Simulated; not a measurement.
The numbers below are computed, except where a source is named.
All-electron atom: the radium ion Ra3+ in [Hg] 6p5. Level of theory: scalar-relativistic Kohn-Sham, BLYP, spin-polarised, spherical densities, point nucleus; open shells are filled with parallel spins first (spin-orbit coupling, left out, can overturn this in heavy ions) (a radial shooting solver on a logarithmic mesh with Libxc functionals).

Normalised radial functions P(r) = r R(r), r in bohr:

```
   r/bohr * 6p up (the largest magnitude, 0.832, reaches the edge; | marks zero)
 0.001252                             *
  0.00171                             *
 0.002336                             *
 0.003192                             *
 0.004395                             |*
 0.006005                             |*
 0.008203                             |*
  0.01121                             | *
  0.01531                             |  *
  0.02108                             |   *
  0.02881                             |    *
  0.03935                             |   *
  0.05376                             | *
  0.07345                           * |
   0.1003                       *     |
   0.1382                       *     |
   0.1888                             |*
   0.2579                             |        *
   0.3523                             |     *
   0.4813                       *     |
   0.6576               *             |
   0.9056                        *    |
    1.237                             |              *
     1.69                             |                          *
    2.309                             |                      *
    3.154                             |          *
    4.309                             |  *
    5.935                             *
    8.108                             *
    11.08                             *
```

6p up: eigenvalue -39.181 eV, 4 radial nodes at r = 0.0631, 0.180, 0.419, 0.976 bohr, <r> = 2.00 bohr, 90 % of the charge inside 2.86 bohr.

The calculation behind this took 0.48 s on one thread (processor not recorded).
